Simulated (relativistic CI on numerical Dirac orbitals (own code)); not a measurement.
## Sensitivity of the levels of Rf⁶⁹⁺ to α and to the nuclear radius

Method of calculation: Dirac-Coulomb-Breit CI, orbitals from a KLI potential per configuration, derivatives by finite differences, unscaled Slater integrals, QED left out (own radial code, finite nucleus).

Configuration list (outside the closed core [Ar] 3d10): 4s2.4p5, 4s2.4p4.4d, 4s.4p6, 4s2.4p3.4d2, 4s2.4p4.4f, 4s.4p5.4d, 4s2.4p3.4f2, 4s.4p5.4f. Levels of other configurations are missing.

With x = (α/α₀)² − 1 an excitation energy changes as ω = ω₀ + qx; K = 2q/ω₀ is the relative enhancement. Terms are leading LS components, so labels can repeat. The field-shift factor is F = δν/δ⟨r²⟩ for the transition from the lowest level.

Lowest level 4s2.4p5 2P°_3/2.

```
              Level  ω₀ (cm⁻¹)   q (cm⁻¹)      K  F (GHz/fm²)
  4s2.4p4.4d 2D_3/2    2158898     168900  0.156          226
  4s2.4p4.4d 4D_5/2    2206054     179400  0.163          226
  4s2.4p4.4d 4P_1/2    2211951     179100  0.162          191
  4s2.4p4.4d 2F_7/2    2220341     167300  0.151          220
  4s2.4p4.4d 2D_3/2    2341830     178800  0.153          229
  4s2.4p4.4d 2F_7/2    3094428  1.143e+06  0.739          371
  4s2.4p4.4d 4F_9/2    3104413  1.141e+06  0.735          368
  4s2.4p4.4d 2P_1/2    3176412  1.165e+06  0.733          245
  4s2.4p4.4d 2D_5/2    3285779  1.149e+06  0.699          388
  4s2.4p4.4d 2P_3/2    3368535  1.164e+06  0.691          372
  4s2.4p4.4d 2D_5/2    3414015  1.169e+06  0.685          353
4s2.4p3.4d2 4F°_3/2    4348623     369400   0.17          396
4s2.4p3.4d2 2F°_5/2    4399161     379000  0.172          376
```

At this charge energies of transitions that change n are usually good to better than 1 %, and those within a shell (Δn = 0) to a few per cent.
